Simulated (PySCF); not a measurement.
# C2H6Cl2GeO

The system: C2H6Cl2GeO, a small molecule; neutral, singlet. The structure, one conformer, was relaxed in the gas phase by PBE0-D3(BJ)/def2-SVP. No frequency run checks that it is a minimum.

SMILES: CC(Cl)(Cl)[O][GeH3]

```xyz
12

C    -0.614   -0.052    0.072
C    -1.615   -1.170   -0.066
O     0.635   -0.492   -0.083
Ge    2.077    0.621   -0.222
Cl   -0.833    0.736    1.712
Cl   -1.001    1.252   -1.161
H    -1.513   -1.611   -1.067
H    -2.636   -0.798    0.076
H    -1.389   -1.933    0.692
H     3.189   -0.222    0.411
H     2.313    0.850   -1.718
H     1.786    1.910    0.550
```
Atoms count from 1 in this order.

Shieldings: GIAO PBE0/pcSseg-1. Shifts are against computed references at the same level: C TMS (σ 184.4 ppm), H TMS (σ 31.27 ppm). Core levels by delta-SCF with SCAN, pcX-2 on the ionised atom and pcseg-1 elsewhere, spin-free X2C (2p3/2 is the spin-free 2p value less a third of a first-order spin-orbit splitting); from the vacuum level, for chosen atoms.

Q: Give the shieldings and core levels atom by atom.

A: 
| atoms | bonded to | σ (ppm) | δ (ppm) | core level (eV) |
| --- | --- | --- | --- | --- |
| C1 | 1 C + 2 Cl + 1 O | 55.5 | 128.9 | 1s 295.13 |
| C2 | 1 C + 3 H | 141.4 | 43.0 | 1s 291.26 |
| O3 | 1 C + 1 Ge | 170.9 | - | 1s 538.61 |
| Ge4 | 1 O + 3 H | 1419.6 | - | - |
| Cl5 | 1 C | 488.7 | - | 2p3/2 205.60 |
| Cl6 | 1 C | 482.6 | - | 2p3/2 205.72 |
| H7 H8 H9 | 1 C | 29.04 | 2.22 | - |
| H10 H11 H12 | 1 Ge | 25.97 | 5.30 | - |

Values are those of this one static structure, with the three H of a rotating XH3 group averaged; atoms that internal rotation interchanges would show their mean in an NMR spectrum.

The core-hole state of C1 is spin-contaminated (⟨S²⟩ 0.79 against 0.75 for a pure doublet), so that value and differences from it are less sure.

Q: Which of C1, C2 holds its core electrons tightest, and by how much against the loosest?

A: C1 (bonded to 1 C + 2 Cl + 1 O), by 3.87 eV over C2 (bonded to 1 C + 3 H).

Q: By CAM-B3LYP/def2-SVPD (TDDFT singlets, Tamm-Dancoff triplets, ionisation by delta-SCF), where does absorption start, and what does vertical ionisation take?

A: The lowest singlet lies at 6.48 eV (f 0.005), the strongest of the first 6 at 7.70 eV (f 0.027), the lowest triplet at 5.87 eV; vertical ionisation takes 10.73 eV.

Shieldings and excitations lack spin-orbit coupling, which matters at and next to atoms heavier than Zn.
